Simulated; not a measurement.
Values are calculated unless marked as measured or tabulated.
Gd55+, configuration [He] 2s1 2p6 (not the ground configuration).

Level of theory: Dirac Kohn-Sham, PBE, spin-unpolarised, spherical densities, point nucleus (a radial shooting solver on a logarithmic mesh with Libxc functionals).

Energy parts (eV):
part                      energy
total                 -206631.56
kinetic                229291.11
electron-nucleus      -448749.41
Hartree                 15666.33
exchange-correlation    -2839.59

Orbitals (lengths in bohr, moments of r in powers of bohr):
orbital,occ.,eigenvalue (eV),<1/r>
1s1/2,2,-54661.96,71.76
2s1/2,1,-12483.31,17.52
2p1/2,2,-12153.30,17.44
2p3/2,4,-11419.22,15.44
3s1/2,0,-5223.884,7.275
3p1/2,0,-5113.785,7.213
3p3/2,0,-4911.116,6.660
3d3/2,0,-4780.634,6.535
3d5/2,0,-4729.638,6.395

The highest occupied level is 2p3/2 at -11419.2 eV. Summed over all electrons, <r^2> = 0.05754 bohr^2, which gives a Langevin (diamagnetic) susceptibility term of -0.0456 x 10^-6 cm^3/mol. The density falls to 0.001 e/bohr^3 at r = 0.36 bohr.

Timing: the run behind this took 0.05 s on one thread (processor not recorded).
